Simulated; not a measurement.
Reactions of `[F][Sn]([F])([F])[Cl]`.

Calculated with an electronic-structure code (gas phase, PBE0-D4/def2-TZVP geometries, no zero-point term in ΔE). CBS: MP2 limit from def2 TZ/QZ plus the TZ coupled-cluster correction, frozen cores. Functionals use def2-TZVPP. def2 core potentials past Kr. For Br, Ge, In, Se, Sn, V, W outer-core shells are correlated without core-valence functions, which leaves a few kJ/mol of doubt a bond. Scalar relativity is left out up to krypton. Each species was taken in one conformer, which may not be the lowest.

| reaction | PBE-D4 (kJ/mol) |
| --- | --- |
| `[F][Sn]([F])([F])[Cl]` + `C[Si]N(C)C` → `C[N](C)[Sn]([F])([F])[F]` + `C[Si]Cl` | 53 |
| `[F][Sn]([F])([F])[Cl]` + `[CH3][W](=[NH])(=[NH])[OH]` → `[OH][Sn]([F])([F])[F]` + `[CH3][W](=[NH])(=[NH])[Cl]` | 22 |
| `[F][Sn]([F])([F])[Cl]` + `C[Si](O)(Br)O[SiH3]` → `[CH3][Sn]([F])([F])[Cl]` + `O[Si](F)(Br)O[SiH3]` | -98 |
| `[F][Sn]([F])([F])[Cl]` + `[NH]=[V]([NH2])([NH2])[F]` → `[F][Sn]([F])([F])[F]` + `[NH]=[V]([NH2])([NH2])[Cl]` | 44 |
| `[F][Sn]([F])([F])[Cl]` + `CO[SiH](C)[SiH3]` → `[F][Sn]([F])([SiH3])[Cl]` + `CO[SiH](C)F` | -173 |
| `[F][Sn]([F])([F])[Cl]` + `C=CC(=C)CC` → `C=[CH][Sn]([F])([F])[F]` + `C=C(Cl)CC` | 103 |
| `[F][Sn]([F])([F])[Cl]` + `C#CO[SiH2]Br` → `[F][Sn]([F])([Cl])[Br]` + `C#CO[SiH2]F` | -98 |
| `[F][Sn]([F])([F])[Cl]` + `[OH][GeH]([SiH3])[SH]` → `[F][Sn]([F])([SiH3])[Cl]` + `[OH][GeH]([F])[SH]` | -70 |
| `[F][Sn]([F])([F])[Cl]` + `CC[SiH2][SiH3]` → `[CH3][Sn]([F])([F])[Cl]` + `FC[SiH2][SiH3]` | 78 |
| `[F][Sn]([F])([F])[Cl]` + `[CH3][In]([Cl])[SeH]` → `[F][Sn]([F])([Cl])[Cl]` + `[CH3][In]([F])[SeH]` | 11 |

(1) Give the CCSD(T)/CBS values in the same order. (Estimate.)

Largest T1 diagnostic: 0.031, for `[NH]=[V]([NH2])([NH2])[Cl]`, so its coupled-cluster energy is less sure.

Results:

(1) Computed: 49, 16, -112, 32, -185, 106, -108, -69, 86, 16 kJ/mol.

Wall-clock times of runs on species here (5 to 16 atoms): PBE-D4/def2-TZVPP single point (29 runs), 1.1 to 17 s each on 2 to 4 threads, plus one NVIDIA H100 GPU for 5 of the runs; CCSD(T)/def2-TZVPP single point (29 runs), 3.1 s to 6.7 min each on 2 to 4 threads, plus one NVIDIA H100 GPU for 6 of the runs. They ran on various AMD EPYC, Arm Neoverse and Intel Xeon processors (where recorded). Some hosts and some GPUs were shared with other jobs. The program was a development build.
